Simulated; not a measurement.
Consider the formal exchange of groups at the Si–F bond: `C[Si](F)(F)F` + `CC1=CN1` → `C[Si](C)(F)F` + `FC1=CN1`.

Computed with an electronic-structure code on PBE0-D4/def2-TZVP structures; ΔE is electronic, products minus reactants. CCSD(T)/CBS is the MP2 limit (def2-TZVPP, def2-QZVPP) plus CCSD(T) − MP2 in def2-TZVPP, frozen cores. DFT in def2-TZVPP.

(1) Is it downhill or uphill in electronic energy at CCSD(T)/CBS, and by how much? (Best estimate.)

(2) What do these levels give: revPBE-D4, r2SCAN-D4, r2SCANh, r2SCAN0, CAM-B3LYP, SCS-MP2/def2-QZVPP? (Estimate.)

Largest T1 diagnostic among the species: 0.013.

## Answers

(1) The program gave: Uphill: ΔE = +235.6 kJ/mol.

(2) Computed: revPBE-D4 204.6, r2SCAN-D4 219.9, r2SCANh 223.3, r2SCAN0 227.7, CAM-B3LYP 225.7, SCS-MP2/def2-QZVPP 242.2 kJ/mol.

From BLYP to BHLYP (50 % exact exchange), in def2-TZVPP and without D4, ΔE moves by +22.0 kJ/mol. At CCSD(T), def2-SVP lies −26.1 kJ/mol from the extrapolated value and def2-TZVPP −5.3 kJ/mol.

Wall-clock times of runs on species here: PBE0-D4/def2-TZVP vibrational analysis (4 runs), 35 s to 4.6 min each. They ran on 2 to 4 threads of Arm Neoverse V2 or Intel Xeon at 2.5 GHz (where recorded). Some shared hosts; development build.
